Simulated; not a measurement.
The numbers below are computed, except where a source is named.
Problem. Coherent X-ray form factor from a spherical all-electron density. Code: a radial shooting solver on a logarithmic mesh with Libxc functionals. Model: Dirac Kohn-Sham, LB94 model potential, spin-unpolarised, spherical densities, finite nucleus; Fermi nuclear charge, rms radius of each element as measured or else 0.836 A^(1/3) + 0.57 fm.

sin(theta)/lambda (1/angstrom),f0 (electrons)
0.05,48.947
0.1,48.787
0.15,48.524
0.2,48.158
0.25,47.694
0.3,47.137
0.4,45.763
0.5,44.087
0.6,42.170
0.8,37.868
1,33.369
1.25,28.106
1.5,23.715
2,17.903

The species is in the configuration that NIST lists as its ground one. Which atom or ion scatters so?

Solution. The uranium ion U43+, [Kr] 4d10 4f3. Extrapolating in s^2 from the first two rows gives f0(0) = 49.0, near the electron count 49; among species with that count, the fall with angle is slower the higher Z, and the table is that of Z = 92.

Run time: the run behind this took 0.25 s of wall time on one thread (processor not recorded).
